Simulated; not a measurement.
Values are calculated unless marked as measured or tabulated.
Kinetic energies: the exact non-interacting value of the Kohn-Sham orbitals and orbital-free approximations, in hartree. Species: Kr [Kr]; Zn [Ar] 3d10 4s2. Level of theory: non-relativistic Kohn-Sham, PBE, spin-polarised, spherical densities, point nucleus (a radial shooting solver on a logarithmic mesh with Libxc functionals). Every spin shell is full or empty, so the densities are truly spherical. Functionals are evaluated on that one density, not self-consistently.

functional,Kr,Zn
exact,2751.84,1777.93
Thomas-Fermi,2590.3,1665.0
von Weizsacker,1275.3,877.43
TF + vW,3865.6,2542.4
TF + vW/9,2732.0,1762.5
TF + vW/5,2845.4,1840.5
LC94,2753.0,1776.1
revAPBEK,2761.0,1782.0
Perdew 92,2732.3,1762.7
Thakkar,2738.7,1768.2
Pearson,2722.7,1755.0
LKT,3351.2,2192.9
DePristo-Kress,2749.9,1774.6
Ernzerhof,2741.4,1769.3

Of two timed runs behind this, the shorter needed 0.2 s of wall time and the longer 0.21 s, on one thread (processor not recorded).
